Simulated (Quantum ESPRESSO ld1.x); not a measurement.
Fractional charge and spin in the 6p shell of plutonium: the spin-up occupation runs from 2 to 3 and the spin-down occupation from 2 to 3; the fullest corner is Pu3+, [Hg] 5f(up 2.5, down 2.5) 6p(up 3, down 3). All-electron calculation, scalar-relativistic Kohn-Sham, LDA (Slater exchange, Perdew-Zunger correlation), spin-polarised, spherical densities, point nucleus. Program: ld1.x of Quantum ESPRESSO 7.5. Energy (eV) above the fullest corner. The planes named below are the two flat planes that join the four corners, with an edge along up + down = one added electron.

down \ up        2     2.5       3
2          120.471  85.592  53.827
2.5         85.592  53.985  25.425
3           53.827  25.425   0.000

Corners above the fullest one (they belong to Pu4+ and the next ion): (up 3, down 2) 53.827 eV, (up 2, down 3) 53.827 eV, (up 2, down 2) 120.47 eV. With half an added electron in each spin the energy lies 0.157 eV from the planes, and with half an added electron in spin up alone -1.557 eV. The planes are only a guide here: the flat-plane condition holds for ground states with one frontier orbital, while this shell lies below other occupied shells, so the corners above the fullest one are inner-hole states and not the ground states of those ions.

Timing: 6 timed runs behind this needed 0.9 to 1 s of wall time each (median 0.96 s), on one thread (processor not recorded).
